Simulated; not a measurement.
Results of a calculation; reference values are marked as such.
Cf+, configuration [Rn] 5f10 7s0.5 7p0.5 (fractional occupations, a model configuration). Level of theory: Dirac Kohn-Sham, PBE, spin-unpolarised, spherical densities, finite nucleus; open shells fill j = l - 1/2 first; Fermi nuclear charge, rms radius 5.84 fm (estimated from 0.836 A^(1/3) + 0.57 fm) (a radial shooting solver on a logarithmic mesh with Libxc functionals).

Unscreened Slater integrals over Kohn-Sham orbitals (eV). Large and small components are both included. Empty in this configuration: 7p3/2.

integral,value
"F0(7p1/2,7p1/2)",5.4969
"F0(7p1/2,7s1/2)",6.0392
"G1(7p1/2,7s1/2)",3.8655
"F0(7p1/2,5f7/2)",7.0479
"G4(7p1/2,5f7/2)",0.28915
"F0(7p1/2,5f5/2)",7.0651
"G2(7p1/2,5f5/2)",0.30579
"F0(7p1/2,7p3/2)",5.0633
"G2(7p1/2,7p3/2)",2.6007
"F0(7s1/2,7s1/2)",6.8632
"F0(7s1/2,5f7/2)",8.6659
"G3(7s1/2,5f7/2)",0.54364
"F0(7s1/2,5f5/2)",8.6957
"G3(7s1/2,5f5/2)",0.49667
"F0(7s1/2,7p3/2)",5.4369
"G1(7s1/2,7p3/2)",2.6818
"F0(5f7/2,5f7/2)",20.518
"F2(5f7/2,5f7/2)",9.9460
"F4(5f7/2,5f7/2)",6.4254
"F6(5f7/2,5f7/2)",4.6947
"F0(5f7/2,5f5/2)",20.896
"F2(5f7/2,5f5/2)",10.153
"F4(5f7/2,5f5/2)",6.5668
"G2(5f7/2,5f5/2)",10.137
"G4(5f7/2,5f5/2)",6.5588
"G6(5f7/2,5f5/2)",4.7955
"F0(5f7/2,7p3/2)",6.1339
"F2(5f7/2,7p3/2)",0.90085
"G2(5f7/2,7p3/2)",0.24281
"G4(5f7/2,7p3/2)",0.21296
"F0(5f5/2,5f5/2)",21.291
"F2(5f5/2,5f5/2)",10.379
"F4(5f5/2,5f5/2)",6.7242
"F0(5f5/2,7p3/2)",6.1469
"F2(5f5/2,7p3/2)",0.86270
"G2(5f5/2,7p3/2)",0.22803
"G4(5f5/2,7p3/2)",0.20044
"F0(7p3/2,7p3/2)",4.7450
"F2(7p3/2,7p3/2)",2.6084

Timing: the run behind this took 0.21 s of wall time on one thread (processor not recorded).
